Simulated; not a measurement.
Reaction (formal exchange of groups at a C–B bond): `CC#CBO` + `C[SiH3]` → `CC#C[SiH2]C` + `BO`

Gas-phase electronic energies from the program, PBE0-D4/def2-TZVP geometries. CBS: MP2 limit from def2 TZ/QZ plus the TZ coupled-cluster correction, frozen cores. This one scheme is used for every species. Functionals use def2-TZVPP. B3LYP here is the variant with VWN-RPA as its local correlation; programs differ in this. Each species was taken in one conformer, which may not be the lowest.

```csv
level,ΔE (kJ/mol)
r2SCAN-D4,15.7
ωB97M-V,11.2
B2PLYP,12.7
B3LYP,16.7
MP2/def2-TZVPP,7.0
MP2/def2-QZVPP,6.3
MP2/CBS(def2),5.9
CCSD/CBS(def2),8.7
```

Task: What does CCSD(T)/CBS give? (Best estimate.)

Result: Computed: +8.6 kJ/mol. The listed levels differ from it by 7.1, 2.6, 4.1, 8.1, -1.6, -2.3, -2.7, 0.1 kJ/mol.

Largest T1 diagnostic among the species: 0.014.

The D4 term adds −3.1 kJ/mol with B3LYP and −1.9 kJ/mol with PBE0; it sums over pairs of atoms, weighted by their polarisabilities, and B3LYP, whose exchange is more repulsive, gets the larger term.

CCSD(T)/CBS has its own doubt, a few kJ/mol and more with outer-core shells, so smaller differences from it don't rank the levels.

Wall times of runs on species here (5 to 13 atoms): PBE0-D4/def2-TZVPP single point (4 runs), 0.65 to 2.4 s each on 2 to 4 threads; CCSD(T)/def2-QZVPP single point, 37 s on 2 threads. They ran on AMD EPYC 9R45 or Arm Neoverse V2 (where recorded). Some hosts were shared with other jobs. The program was a development build.
